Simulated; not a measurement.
All-electron atom: Bi III in [Hg] 6p1.

Calculated with a radial shooting solver on a logarithmic mesh with Libxc functionals: Dirac Kohn-Sham, LDA (Slater exchange, Perdew-Wang correlation), spin-unpolarised, spherical densities, finite nucleus; open shells fill j = l - 1/2 first; Fermi nuclear charge, rms radius 5.5211 fm.

Energy parts (Ry):
total: -43125.0971
kinetic: 50356.1451
electron-nucleus: -109199.1093
Hartree: 16490.7152
exchange-correlation: -772.8481

Orbitals (lengths in bohr, moments of r in powers of bohr; r(max) is where P^2 peaks):
orbital,occ.,eigenvalue (Ry),r(max),<r^2>,<1/r>
1s1/2,2,-6644.157,0.009669,0.0003469,103.1
2s1/2,2,-1193.965,0.05647,0.005196,25.55
2p1/2,2,-1148.128,0.04119,0.003646,25.53
2p3/2,4,-977.8346,0.04903,0.004825,20.24
3s1/2,2,-289.1069,0.1589,0.03366,9.366
3p1/2,2,-268.2047,0.1478,0.03052,9.285
3p3/2,4,-230.0849,0.1637,0.03684,7.899
3d3/2,4,-195.4785,0.1268,0.02803,7.802
3d5/2,6,-187.3888,0.1312,0.02974,7.496
4s1/2,2,-67.26118,0.3566,0.1608,3.986
4p1/2,2,-58.14855,0.3537,0.1627,3.880
4p3/2,4,-48.73521,0.3858,0.1937,3.397
4d3/2,4,-33.82374,0.3763,0.2002,3.204
4d5/2,6,-32.06615,0.3860,0.2108,3.096
4f5/2,6,-12.69162,0.3394,0.2292,2.766
4f7/2,8,-12.28770,0.3438,0.2356,2.725
5s1/2,2,-12.82790,0.7710,0.7740,1.673
5p1/2,2,-9.65125,0.8059,0.8813,1.553
5p3/2,4,-7.82084,0.8826,1.071,1.374
5d3/2,4,-3.38013,1.016,1.676,1.094
5d5/2,6,-3.15650,1.047,1.798,1.052
5f5/2,0,-0.34130,4.481,34.32,0.2309
5f7/2,0,-0.34058,4.501,34.59,0.2293
6s1/2,2,-2.25587,1.839,4.811,0.6219
6p1/2,1,-1.56359,2.115,6.639,0.5241
6p3/2,0,-1.36194,2.353,8.106,0.4687
7s1/2,0,-0.71545,4.396,24.79,0.2716

The highest occupied level is 6p1/2 at -21.274 eV. For comparison, the ionisation energy in NIST's Atomic Spectra Database is 25.571 eV (measured). In exact Kohn-Sham theory the highest level is minus the ionisation energy, but local and semilocal functionals leave it too shallow, through self-interaction and a potential that decays too fast; potentials with the right tail come closer. Summed over all electrons, <r^2> = 48.70 bohr^2, which gives a Langevin (diamagnetic) susceptibility term of -38.6 x 10^-6 cm^3/mol. The density falls to 0.001 e/bohr^3 at r = 3.84 bohr. The electron density at the nucleus is 2.957e+06 e/bohr^3.

Beside tabulated values, note that spin-unpolarised runs miss the spin-polarisation part of the exchange energy of open shells.

Time and hardware: the run behind this took 0.17 s on one thread (processor not recorded).
